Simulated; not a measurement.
Reactions of `O[SiH2][AsH2]`.

Gas-phase electronic energies from the program, PBE0-D4/def2-TZVP geometries. CBS: MP2 limit from def2 TZ/QZ plus the TZ coupled-cluster correction, frozen cores. DFT in def2-TZVPP. Elements past krypton have def2 core potentials. For As, Sn, Te outer-core shells are correlated without core-valence functions, which leaves a few kJ/mol of doubt a bond. Scalar relativity is left out up to krypton. One conformer a species, not always the lowest.

```tsv
reaction	r2SCAN-D4 (eV)	ωB97X-V (eV)	PBE-D4 (eV)
`O[SiH2][AsH2]` + H₂Te → `O[SiH2][TeH]` + `[AsH3]`	-0.40	-0.37	-0.39
`O[SiH2][AsH2]` + `O[SiH2]F` → `O[SiH2]O[SiH2]F` + `[AsH3]`	-1.03	-1.06	-0.86
`O[SiH2][AsH2]` + `O[SiH](F)N[SiH3]` → `O[SiH2]N[SiH](O)F` + `[SiH3][AsH2]`	-0.28	-0.27	-0.28
`O[SiH2][AsH2]` + `[SnH3][SiH]1CO1` → `[SiH3][AsH2]` + `O[Si]1([SnH3])CO1`	-0.23	-0.22	-0.22
`O[SiH2][AsH2]` + `BN[SiH2]OC` → `CO[SiH2]N[SiH2]O` + `B[AsH2]`	0.65	0.65	0.74
`O[SiH2][AsH2]` + `CN([SiH3])[SiH2]O` → `CN([SiH2]O)[SiH2]O` + `[SiH3][AsH2]`	-0.27	-0.24	-0.24
```

Question: Give the CCSD(T)/CBS values in the same order. (Best estimate.)

Answer: Computed: -0.40, -1.05, -0.27, -0.20, 0.63, -0.23 eV.

Largest T1 diagnostic: 0.015, for `[SnH3][SiH]1CO1`.

Wall-clock times of runs on species here: PBE0-D4/def2-TZVP vibrational analysis (10 runs), 1.5 s to 2.5 min each. They ran on 2 to 4 threads of various AMD EPYC, Arm Neoverse and Intel Xeon processors (where recorded). Some shared hosts; development build.
